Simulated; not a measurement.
Reaction (isomerisation): `B[SiH](C)S` → `CBS[SiH3]`

Calculated with an electronic-structure code (gas phase, PBE0-D4/def2-TZVP geometries, no zero-point term in ΔE). CBS: MP2 limit from def2 TZ/QZ plus the TZ coupled-cluster correction, frozen cores. Functionals use def2-TZVPP. HSE06 is defined as in plane-wave codes. Each species was taken in one conformer, which may not be the lowest.

Question: Is it downhill or uphill in electronic energy at CCSD(T)/CBS, and by how much? (An estimate is asked.)

Answer: The calculation gave: Downhill: ΔE = -120.1 kJ/mol.

Question: What do these levels give: revPBE-D4, BLYP-D4, ωB97M-V, BLYP, HSE06, SCS-MP2/def2-TZVPP? (Estimate.)

Answer: The calculation gave: revPBE-D4 -121.9, BLYP-D4 -122.5, ωB97M-V -122.5, BLYP -123.3, HSE06 -122.8, SCS-MP2/def2-TZVPP -124.3 kJ/mol.

Question: What do rigid-rotor, harmonic-oscillator terms from PBE0-D4/def2-TZVP frequencies (298.15 K, 1 bar) make of the CCSD(T)/CBS value? (An estimate is asked.)

Answer: the program gave: ΔZPE = +3.4 kJ/mol, ΔH = -118.4 kJ/mol, ΔS = -7 J/(mol·K), ΔG = -116.3 kJ/mol.

Largest T1 diagnostic among the species: 0.013.

At CCSD(T), def2-SVP lies −18.9 kJ/mol from the extrapolated value and def2-TZVPP −1.1 kJ/mol. In def2-TZVPP, CCSD(T) changes the Hartree–Fock value by −4.8 kJ/mol (the triples alone add −2.8 kJ/mol) and MP2 changes it by −12.1 kJ/mol.

Wall-clock times of runs on species here (11 atoms): revPBE-D4/def2-TZVPP single point (2 runs), 3.2 to 5.5 s each; CCSD(T)/def2-SVP single point (2 runs), 4.3 to 7.5 s each; wB97M-V/def2-TZVPP single point (2 runs), 18 to 31 s each; CCSD(T)/def2-TZVPP single point (2 runs), 7.6 to 13 min each. They ran on 2 threads of Arm Neoverse N1 or Arm Neoverse V1. The hosts were shared with other jobs. The program was a development build.
